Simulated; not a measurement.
Species: SiO2, charge 0, triplet. This triplet is an excited state, 2.7 eV above the singlet at CCSD(T)/cc-pV(5+d)Z. SiO2 (parent SMILES O=[Si]=O, triplet).
B3LYP-D3(BJ)/def2-TZVP minimum from the program:
```
Si
O 1 1.5848
O 1 1.5848 2 112.06
```
Charge 0, spin multiplicity 3.

Total energies in cc-pV(T+d)Z, 16 correlated electrons, 7 frozen orbitals. Open shells are spin-unrestricted; no spin-orbit coupling. Cores are frozen in correlated methods. No relativity. The UHF reference of O2Si (parent SMILES O=[Si]=O, triplet) is spin-contaminated (<S^2> up to 0.04 over the pure value in the sets run). The spin of O2Si (parent SMILES O=[Si]=O, triplet) was assumed, and the state is the lowest solution found for it.

| method | program | energy (Eh) | minus CCSDT(Q) (mEh) |
|---|---|---|---|
| HF | unnamed code | -438.68412 | 559.45 |
| MP2 | unnamed code | -439.16251 | 81.06 |
| CCSD | unnamed code | -439.20956 | 34.00 |
| CCSD(T) | unnamed code | -439.23490 | 8.67 |
| CCSDT(Q) | unnamed code | -439.24357 | 0.00 |

Rough core times of the program's runs on a shared machine: CCSD(T) 90 s, CCSDT(Q) 50 min.
